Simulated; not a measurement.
Species: the californium ion Cf39+. Configuration: [Kr] 4d10 4f13.

Calculated with a radial shooting solver on a logarithmic mesh with Libxc functionals: scalar-relativistic Kohn-Sham, PBE, spin-unpolarised, spherical densities, point nucleus.

Energy parts (Ry):
total: -64295.2233
kinetic: 78385.8666
electron-nucleus: -159024.7161
Hartree: 17294.7808
exchange-correlation: -951.1546

Orbitals (lengths in bohr, moments of r in powers of bohr; <r^-3> diverges for s and p1/2; r(90%) holds 90 % of the orbital's charge):
orbital  occ.  eigenvalue (Ry)  r(90%)  <1/r>      <r>  <r^-3>
1s          2        -10086.53  0.0231  139.0  0.01236       -
2s          2        -2014.501  0.0813  32.77  0.05187       -
2p          6        -1649.635  0.0808  26.22  0.04933   62610
3s          2        -591.3257   0.197  12.01   0.1338       -
3p          6        -491.4630   0.209  10.20   0.1396   15660
3d         10        -414.3151   0.197  9.386   0.1273    1636
4s          2        -224.3552   0.406  5.334   0.2845       -
4p          6        -191.1705   0.442  4.628   0.3073    4445
4d         10        -161.3643   0.461  4.214   0.3141   437.1
4f         13        -131.4893   0.452  3.911   0.2984   103.6

The highest occupied level is 4f at -1789.0 eV. The density falls to 0.001 e/bohr^3 at r = 0.99 bohr. Summed over all electrons, <r^2> = 3.674 bohr^2, which gives a Langevin (diamagnetic) susceptibility term of -2.91 x 10^-6 cm^3/mol. For comparison, the ionisation energy in NIST's Atomic Spectra Database is 1700 eV (theoretical). In exact Kohn-Sham theory the highest level is minus the ionisation energy, but local and semilocal functionals leave it too shallow, through self-interaction and a potential that decays too fast; potentials with the right tail come closer.

Beside tabulated values, note that spin-unpolarised runs miss the spin-polarisation part of the exchange energy of open shells, and scalar-relativistic runs lack spin-orbit coupling.

Run time: the calculation behind this took 0.12 s on one thread (processor not recorded).
